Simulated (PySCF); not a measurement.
Two species compared at the same levels of theory.

First species: C9H12.
SMILES: `C(Cc1ccccc1)C`

Second species: C6H11FO.
SMILES: `CC(C)CCC(=O)F`

Levels: PBE0/pcSseg-1 for dipole moment, HOMO energy, LUMO energy and HOMO–LUMO gap; GFN2-xTB for rotational constant A and rotational constant C. Geometries: GFN2-xTB. Each species is one conformer at its optimised geometry, gas phase, non-relativistic unless stated; the electronic structure was computed with PySCF and density fitting.

Dipoles, sizes and rotational constants follow the conformer. The torsions of the flexible species, by atom-mapped SMILES:
- `[CH3:1][CH2:2][CH2:3][c:4]1[cH:5][cH:6][cH:7][cH:8][cH:9]1`: C1–C2–C3–C4 -67°, C2–C3–C4–C5 97°
- `[CH3:1][CH:2]([CH3:3])[CH2:4][CH2:5][C:6](=[O:7])[F:8]`: C1–C2–C4–C5 173°, C2–C4–C5–C6 -173°, C4–C5–C6–O7 1°

(1) Which has the higher dipole moment?

(2) Which has the higher rotational constant A?

(3) Which of the two has the higher HOMO energy, and by how much?

(4) Which of the two has the higher LUMO energy, and by how much?

(5) Which of the two has the higher HOMO–LUMO gap, and by how much?

(6) Which of the two has the higher rotational constant C, and by how much?

## Answers

(1) The second: 3.25 D against 0.40 D, a difference of 2.85 D.

(2) The second: 4.553 GHz against 3.296 GHz, a difference of 1.257 GHz.

(3) The first: -7.00 eV against -8.98 eV, a difference of 1.98 eV.

(4) The first: -0.12 eV against -0.31 eV, a difference of 0.19 eV.

(5) The second: 8.67 eV against 6.88 eV, a difference of 1.79 eV.

(6) The first: 0.966 GHz against 0.770 GHz, a difference of 0.196 GHz.

On the first: A dipole of 0.40 D is allowed in C1, and pure rotational transitions are dipole-allowed. The dipole equals about 1.3 × 10⁻³⁰ C·m (1 D = 3.33564 × 10⁻³⁰ C·m).

On the second: The dipole equals about 10.8 × 10⁻³⁰ C·m (1 D = 3.33564 × 10⁻³⁰ C·m).

Run times: of two timed runs behind this (PBE0/pcSseg-1 NMR shielding; inputs of 19 to 21 atoms), the shorter took 34 s of wall time and the longer 45 s, on one thread of Arm Neoverse V2 (where recorded). Some hosts were shared with other jobs, which can slow a run.
